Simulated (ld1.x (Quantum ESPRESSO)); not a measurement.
**Before and after: TM potential for polonium (Po)**

* Element: polonium (Po)
* Generator: ld1.x (Quantum ESPRESSO) 7.5
* Type: norm-conserving Troullier–Martins (Kleinman–Bylander form)
* Functional: PBEsol
* Relativity: scalar-relativistic
* Frozen core: [Xe] 4f14
* Valence charge: 16
* Reference configuration: 5d10 6s2 6p4
* Partial waves: 6s (bound): rc 1.55 bohr; 6p (bound): rc 2.45 bohr; 5d (bound): rc 1.55 bohr
* Local potential: the d channel
* Core correction: none

Change: wave 6p (bound): rc 2.45 bohr becomes 6p (bound): rc 2.74 bohr.

Cutoffs: the cutoffs (Ry, on a coarse ladder) from which the occupation-weighted sum of valence levels, in a spherical-Bessel basis at the reference potential, stays within 10 and 1 mRy of its value at 400 Ry; they do not see the model core or the augmentation charge, which bear on the density cutoff. Errors are all-electron minus pseudo energies relative to the spin-unpolarised reference configuration.

Q: Predict the effect on cutoff, ghosts and configuration errors.

A: The potential gets neither clearly harder nor softer (70 Ry and 110 Ry → 70 Ry and 110 Ry); both files keep a bound ghost (p, s); of the 6 tests that both files solve, the error grows in 2 and shrinks in 2 by more than 15 % and 0.3 meV (median size 18.8 → 19.9 meV).

```csv
quantity,base,changed
"cutoff, loose",70 Ry,70 Ry
"cutoff, tight",110 Ry,110 Ry
loose cutoff by channel (10 mRy a level),"s 30 Ry, p 25 Ry, d 50 Ry","s 30 Ry, p 6 Ry, d 50 Ry"
bound ghosts,"s, p","s, p"
"tests counted (converged, no solver errors)",6 of 7,6 of 7
"error for 5d10 6s2 6p3, meV [ΔE 9.25 eV]",-6.4,-7.2
"error for 5d10 6s2 6p2, meV [ΔE 26.30 eV]",-21,-26
"error for 5d10 6s2 6p1, meV [ΔE 51.86 eV]",-4118,-3342
"error for 5d10 6s1 6p4, meV [ΔE 21.44 eV]",-17,-14
"error for 5d10 6s2 6p4.3, meV [ΔE -1.39 eV]",+0.4,+0.4
"error for 5d10 6s2 6p0, meV [ΔE 86.48 eV]",-49,-94
```

Base: Tests not counted: 5d9 6s2 6p4 (solver errors, printed error -160 eV). These tests converged, but a pseudo level misses the all-electron one widely, so the file describes the atom poorly there or has found another state: 5d10 6s2 6p1: 5d by 11.1 eV (a node warning on the way). ld1.x printed “convergence not achieved” for 6 of the counted tests; their residual had stalled under 1e-8, short of the target of 1e-14. Changed file: Tests not counted: 5d9 6s2 6p4 (solver errors, printed error -1855 eV). These tests converged, but a pseudo level misses the all-electron one widely, so the file describes the atom poorly there or has found another state: 5d10 6s2 6p1: 5d by 11.2 eV (a node warning on the way). ld1.x printed “convergence not achieved” for 6 of the counted tests; their residual had stalled under 1e-8, short of the target of 1e-14. A true bound ghost makes a file unfit for plane-wave use even where its test errors are small: the radial tests pick states by their node count and pass the ghost by. Where a test does run into it, the solver fails or the error is huge.

Run times: of two timed runs behind this, the shorter took 4.4 s of wall time and the longer 6.5 s, on one thread (processor not recorded).
